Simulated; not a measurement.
The numbers below are computed, except where a source is named.
All-electron atom: the gallium ion Ga+ in [Ar] 3d10 4s2 (the NIST ground configuration).

Level of theory: scalar-relativistic Kohn-Sham, PBE, spin-unpolarised, spherical densities, finite nucleus; Fermi nuclear charge, rms radius 3.9973 fm (a radial shooting solver on a logarithmic mesh with Libxc functionals).

Energy parts (eV):
part                       energy
total                  -52891.266
kinetic                 53790.462
electron-nucleus      -127216.468
Hartree                 22583.410
exchange-correlation    -2048.670

Orbitals (lengths in bohr, moments of r in powers of bohr):
[
 {"orbital": "1s", "occ.": "2", "eigenvalue (eV)": "-10238.19", "<r>": "0.04860"},
 {"orbital": "2s", "occ.": "2", "eigenvalue (eV)": "-1270.582", "<r>": "0.2178"},
 {"orbital": "2p", "occ.": "6", "eigenvalue (eV)": "-1107.116", "<r>": "0.1907"},
 {"orbital": "3s", "occ.": "2", "eigenvalue (eV)": "-156.4050", "<r>": "0.6519"},
 {"orbital": "3p", "occ.": "6", "eigenvalue (eV)": "-107.1441", "<r>": "0.6792"},
 {"orbital": "3d", "occ.": "10", "eigenvalue (eV)": "-27.4226", "<r>": "0.8075"},
 {"orbital": "4s", "occ.": "2", "eigenvalue (eV)": "-16.3320", "<r>": "2.217"},
 {"orbital": "4p", "occ.": "0", "eigenvalue (eV)": "-9.0680", "<r>": "2.861"}
]

The highest occupied level is 4s at -16.332 eV. For comparison, the ionisation energy in NIST's Atomic Spectra Database is 20.515 eV (measured). In exact Kohn-Sham theory the highest level is minus the ionisation energy, but local and semilocal functionals leave it too shallow, through self-interaction and a potential that decays too fast; potentials with the right tail come closer.

Time and hardware: the calculation behind this took 0.12 s of wall time on one thread (processor not recorded).
